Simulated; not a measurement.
Reactions of CH₅BBrN, SMILES `CB(N)Br`.

Computed with an electronic-structure code on PBE0-D4/def2-TZVP structures; ΔE is electronic, products minus reactants. CBS: MP2 limit from def2 TZ/QZ plus the TZ coupled-cluster correction, frozen cores. This one scheme is used for every species, atoms too. Functionals use def2-TZVPP. B3LYP here is the variant with VWN-RPA as its local correlation; programs differ in this. Open shells (•) are unrestricted, without spin–orbit coupling. Spin–orbit coupling would lower the free atoms: a little for B, C; clearly for Br. Bonds to Br are less sure, by a few kJ/mol each and by 10 to 20 or more in all where they break to atoms, as the def2 sets lack core-valence functions. Scalar relativity is left out up to krypton. Each species was taken in one conformer, which may not be the lowest.

| reaction | CCSD(T)/CBS(def2) (kcal/mol) |
| --- | --- |
| `CB(N)Br` + CH₃OH → `COB(C)N` + HBr | -6.4 |
| `CB(N)Br` + CH₃SH → `CSB(C)Br` + NH₃ | 8.5 |
| `CB(N)Br` + H₂O → `CB(O)Br` + NH₃ | -2.1 |
| `CB(N)Br` → B• + Br• + C• + 5 H• + N• | 807.4 |
| `CB(N)Br` + `CC(N)CN` → `NB(N)Br` + `CCC(C)N` | ? |
| `CB(N)Br` → `NBBr` + `[CH2]` (triplet) | ? |
| `CB(N)Br` + `COB(O)Cl` → `CB(N)Cl` + `COB(O)Br` | 0.3 |
| `CB(N)Br` + `O[Si](Cl)(Cl)Cl` → `CB(Cl)Br` + `N[Si](O)(Cl)Cl` | 16.1 |
| `CB(N)Br` → `CNBBr` | ? |
| `CB(N)Br` + HBr → `NB(Br)Br` + CH₄ | -16.1 |

(1) Fill in the missing values. (Estimate.)

Largest T1 diagnostic: 0.014, for B•.

Answers

(1) The program gave: `CB(N)Br` + `CC(N)CN` → `NB(N)Br` + `CCC(C)N`: -25.7 kcal/mol; `CB(N)Br` → `NBBr` + `[CH2]` (triplet): +115.6 kcal/mol; `CB(N)Br` → `CNBBr`: +18.7 kcal/mol.

Wall-clock times of runs on species here (2 to 16 atoms): PBE0-D4/def2-TZVPP single point (23 runs), 0.2 to 12 s each; PBE0-D4/def2-TZVP vibrational analysis (19 runs), 0.8 s to 4 min each. They ran on 2 to 4 threads of various AMD EPYC, Arm Neoverse and Intel Xeon processors (where recorded). Some hosts were shared, and the program was a development build.
